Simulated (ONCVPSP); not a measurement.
## lawrencium: excitation energies, all-electron against ONCV

lawrencium, optimised norm-conserving Vanderbilt (ONCV), made with ONCVPSP 4.0.1 (PBE, non-relativistic). Core [Xe] 4f14 5d10, reference 5f14 6s2 6p6 7s2 7p1. Waves: 6s+7s: rc 2.10 bohr, ncon 3, nbas 6, qcut 6.1 1/bohr, 2 projectors; 6p+7p: rc 2.55 bohr, ncon 4, nbas 7, qcut 4.7 1/bohr, 2 projectors; d scattering state at 0.02 Ha: rc 2.70 bohr, ncon 3, nbas 7, qcut 3.5 1/bohr, 1 projector; 5f: rc 0.90 bohr, ncon 3, nbas 7, qcut 13.6 1/bohr, 2 projectors, debl 3.2 Ha. Local part: polynomial inside 0.70 bohr (lpopt 5, dvloc0 3 Ha). Core correction: Teter function, fcfact 3.5, rcfact 1.45.

In the d channel the program set the typed energies aside and used -0.204 Ha.

Energies are relative to the spin-unpolarised reference configuration 5f14 6s2 6p6 7s2 7p1; without spin polarisation the order of configurations can differ from experiment. Not all tests gave a result: 1 of 4 tests not solved or not reliable.

| valence configuration | charge | ΔE all-electron (eV) | error AE − PS (meV) |
| --- | --- | --- | --- |
| 5f14 6s2 6p6 7s2 7p0 | +1 | 4.332 | -0.1 |
| 5f14 6s2 6p6 7s1 7p0 | +2 | 16.750 | -0.1 |
| 5f14 6s2 6p6 7s0 7p0 | +3 | 35.003 | +0.6 |

Levels in the configuration 5f14 6s2 6p6 7s1 7p0:

```
level  all-electron (eV)  pseudo (eV)
   5f            -38.941      -38.951
   6s            -60.797      -60.800
   6p            -42.771      -42.776
   7s            -15.260      -15.260
```

Note: ghosts flagged at negative energy: s at -1158.6 eV, s at -120.2 eV, p at -544.3 eV, d at -278.5 eV (a further GHOST(-) flag falls on a real empty level of the atom); no localised positive-energy state flagged. A true bound ghost makes a file unfit for plane-wave use.

The ONCVPSP run behind this needed 4.9 s (wall time) on one thread (processor not recorded).
